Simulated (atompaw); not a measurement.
## Ni (Z = 28): PAW (atompaw) pseudisation with LDA (PW92), scalar-relativistic reference atom.

* Element: nickel (Ni)
* Generator: atompaw 4.2.0.5
* Type: PAW
* Functional: LDA (PW92)
* Relativity: scalar-relativistic
* Frozen core: [Ne]
* Valence charge: 18
* Reference configuration: 3s2 3p6 3d8 4s2 4p0
* Partial waves: 3s (bound): rc 1.35 bohr; 4s (bound): rc 1.20 bohr; 3p (bound): rc 1.30 bohr; 4p (bound, empty): rc 1.50 bohr; 3d (bound): rc 1.65 bohr; 3d channel at 2.4 Ry: rc 1.65 bohr
* Local potential: bessel scheme, radius 1.15 bohr
* Core correction: smooth core density matched at 1.45 bohr
* Augmentation charge: sinc compensation charge, radius 1.40 bohr; PAW radius 1.65 bohr; waves and projectors: custom polynom2 7 10 vanderbiltortho

All-electron outer shells of the reference configuration (LDA (PW92), scalar-relativistic, ld1.x):

```tsv
shell	level (eV)	outermost node (bohr)	outermost maximum (bohr)
2s	-979.83	0.07	0.21
2p	-844.15	–	0.16
3s	-110.50	0.30	0.64
3p	-71.26	0.27	0.65
3d	-9.14	–	0.63
4s	-5.86	0.92	2.21
4p	-1.34	1.00	3.14
```

**Question.** Estimate the cutoffs (Ry, on a coarse ladder) from which the occupation-weighted sum of valence levels, in a spherical-Bessel basis at the reference potential, stays within 10 and 1 mRy of its value at 400 Ry.

**Answer.** 230 Ry and over 300 Ry.

**Question.** What does a ghost test show?

**Answer.** No extra level below or beside the all-electron valence levels (s, p, d, f tested).

**Question.** Is the overlap operator S = 1 + Σ q|β⟩⟨β| positive definite (Bessel basis up to 400 Ry)?

**Answer.** Yes: its lowest eigenvalue is 0.76 (p channel).

**Question.** Which valence shell sets the plane-wave cutoff?

**Answer.** 3p: its level needs 260 Ry to come within 1 mRy, against 70 Ry for 3d.

Run time: the atompaw run behind this took 7.9 s (wall time) on one thread (processor not recorded).
